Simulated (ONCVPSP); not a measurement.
## Plane-wave convergence, ONCV potential for neptunium

Np (Z = 93), optimised norm-conserving Vanderbilt (ONCV), made with ONCVPSP 4.0.1 (PBEsol, scalar-relativistic). Core [Xe] 4f14 5d10, reference 5f4 6s2 6p6 6d1 7s2. Waves: 6s+7s: rc 1.95 bohr, ncon 4, nbas 8, qcut 4.7 1/bohr, 2 projectors; 6p: rc 1.90 bohr, ncon 4, nbas 8, qcut 4.3 1/bohr, 1 projector; 6d: rc 4.00 bohr, ncon 4, nbas 8, qcut 4.2 1/bohr, 2 projectors, debl 2.7 Ha; 5f: rc 1.20 bohr, ncon 4, nbas 8, qcut 10.2 1/bohr, local. Local part: the f channel. Core correction: none.

**Question.** For each optimised wave give the share of its norm inside rc, the residual kinetic energy above qcut (Ha) and the cutoffs (Ha) for errors of 10, 1, 0.1 and 0.01 mHa per electron.

**Answer.**

| wave | norm inside rc | residual KE | 10 mHa | 1 mHa | 0.1 mHa | 0.01 mHa |
| --- | --- | --- | --- | --- | --- | --- |
| 6s | 0.871 | 9.2e-04 | 8.4 | 11.5 | 41.5 | 50.7 |
| 7s | 0.047 | 3.6e-04 | 6.7 | 9.9 | 16.8 | 41.7 |
| 6p | 0.625 | 4.6e-03 | 7.5 | 30.1 | 55.3 | 68.9 |
| 6d | 0.760 | 8.7e-09 | 3.4 | 4.8 | 5.9 | 6.7 |
| d projector 2 | 0.235 | 2.3e-05 | 5.5 | 7.0 | 8.6 | 10.2 |
| 5f | 0.455 | 1.3e-03 | 43.5 | 54.1 | 168.7 | 197.4 |

The occupied waves need 54 Ha and 169 Ha for 1 and 0.1 mHa. Note: ghosts flagged at negative energy: s at -141.2 eV, p at -106.1 eV; GHOST(+) flagged for d at 77.6 eV. A true bound ghost makes a file unfit for plane-wave use. 1 of 4 tests not solved or not reliable.

The ONCVPSP run behind this needed 8.8 s (wall time) on one thread (processor not recorded).
